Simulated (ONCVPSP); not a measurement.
## How hard is this francium (Fr) ONCV potential?

```
Element                 : francium (Fr)
Generator               : ONCVPSP 4.0.1
Type                    : optimised norm-conserving Vanderbilt (ONCV)
Functional              : PBEsol
Relativity              : scalar-relativistic
Frozen core             : [Xe] 4f14 5d10
Valence charge          : 9
Reference configuration : 6s2 6p6 (charge +1)
Partial waves           : 6s: rc 2.75 bohr, ncon 4, nbas 7, qcut 4.4 1/bohr, 2 projectors, debl 0.6 Ha; 6p: rc 3.75 bohr, ncon 5, nbas 9, qcut 4.1 1/bohr, 2 projectors, debl 1.3 Ha; d scattering state at 0.21 Ha: rc 3.30 bohr, ncon 5, nbas 8, qcut 2.8 1/bohr, 2 projectors, debl 3.2 Ha; f scattering state at 0.32 Ha: rc 2.85 bohr, ncon 4, nbas 7, qcut 4.1 1/bohr, 2 projectors, debl 3.7 Ha
Local potential         : polynomial inside 2.30 bohr (lpopt 5, dvloc0 6 Ha)
Core correction         : polynomial model core, fcfact 0.5
```

In the s channel the program set the typed energies aside and used -1.243, 0.050 Ha. In the p channel the program set the typed energies aside and used -0.641, 0.050 Ha. In the d channel the program set the typed energies aside and used 0.050, 3.250 Ha.

Problem. For each optimised wave give the share of its norm inside rc, the residual kinetic energy above qcut (Ha) and the cutoffs (Ha) for errors of 10, 1, 0.1 and 0.01 mHa per electron.

Solution.

| wave | norm inside rc | residual KE | 10 mHa | 1 mHa | 0.1 mHa | 0.01 mHa |
| --- | --- | --- | --- | --- | --- | --- |
| 6s | 0.943 | 3.0e-06 | 4.7 | 6.5 | 8.0 | 9.3 |
| s projector 2 | 0.060 | 5.7e-06 | 3.3 | 6.2 | 7.9 | 9.4 |
| 6p | 0.958 | 1.1e-07 | 2.3 | 3.1 | 4.0 | 6.2 |
| p projector 2 | 0.086 | 1.3e-07 | 1.8 | 2.6 | 4.0 | 6.3 |
| d projector 1 | 0.173 | 2.9e-05 | 1.8 | 2.6 | 3.7 | 9.1 |
| d projector 2 | 0.153 | 3.3e-01 | 5.9 | 7.2 | 12.3 | 21.8 |
| f projector 1 | 0.335 | 9.1e-03 | 8.6 | 21.7 | 26.2 | 34.5 |
| f projector 2 | 0.166 | 6.4e-01 | 29.8 | 34.5 | 43.7 | 63.9 |

The occupied waves need 6.5 Ha and 8.0 Ha for 1 and 0.1 mHa. The cutoffs count occupied waves only; projector 2 of the f channel, the hardest unoccupied one, needs 34 Ha at the loose tolerance. Note: no bound ghost flagged; GHOST(+) flagged for s at 37.9 eV.

Run time: the ONCVPSP run behind this needed 6.8 s on one thread (processor not recorded).
